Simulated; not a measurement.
C2H3N2, SMILES `C[N+]C#N` (charge 1, multiplicity 3).

Cartesian coordinates (Å):
SMILES: N#C[N+]C
```xyz
7

C     -0.9619     0.1340     0.0111
N      0.4317    -0.0605    -0.0054
C      1.6036    -0.2235    -0.0183
N      2.8453    -0.3963    -0.0329
H     -1.3609    -0.2887     0.9400
H     -1.3945    -0.3751    -0.8575
H     -1.1633     1.2101    -0.0369
```
Charge +1, spin multiplicity 3.

Problem. Give the CASSCF energy and the corrected energy for frozen-core fic-MRCISD+Q@CASSCF(2e,2o)/cc-pVTZ // B3LYP-D3(BJ)/def2-TZVP.

Solution. 
```
Property                       Result
-----------------------  ------------
CASSCF energy            -186.0481 Ha
corrected energy         -186.7245 Ha
weight of the reference         0.860
```
